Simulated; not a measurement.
The numbers below are computed, except where a source is named.
Ionisation of neutral lawrencium, [Rn] 5f14 7s2 7p1, to [Rn] 5f14 7s2 as the strength of local exchange is varied. Code: a radial shooting solver on a logarithmic mesh with Libxc functionals. Model: scalar-relativistic Kohn-Sham, Slater X-alpha exchange (alpha = 2/3 is LDA exchange), no correlation, spin-polarised, spherical densities, finite nucleus; open shells are filled with parallel spins first (spin-orbit coupling, left out, can overturn this in heavy ions); Fermi nuclear charge, rms radius 5.95 fm (estimated from 0.836 A^(1/3) + 0.57 fm).

| alpha | E(Lr) (hartree) | exchange (hartree) | IE (eV) | -e of the level emptied (eV) | <r> of it (bohr) |
|---|---|---|---|---|---|
| 0.57 | -37382.0571 | -471.7483 | 3.077 | 1.302 (7p) | 5.764 |
| 0.657 | -37454.8823 | -544.8802 | 3.424 | 1.608 (7p) | 5.477 |
| 0.667 | -37463.2627 | -553.3052 | 3.465 | 1.645 (7p) | 5.446 |
| 0.777 | -37555.5788 | -646.2391 | 3.933 | 2.075 (7p) | 5.143 |
| 0.862 | -37627.0791 | -718.3762 | 4.316 | 2.435 (7p) | 4.941 |
| 0.871 | -37634.6581 | -726.0308 | 4.357 | 2.474 (7p) | 4.921 |

NIST Atomic Spectra Database: 4.96 +/- 0.05 eV (measured). The central value is not met in this range of alpha. Open shells are spherical and high-spin; term and fine-structure splittings are not resolved. Spin-orbit splitting is averaged out at the scalar-relativistic level.

Time and hardware: 12 timed runs behind this took 0.42 to 0.47 s of wall time each (median 0.45 s), on one thread (processor not recorded).
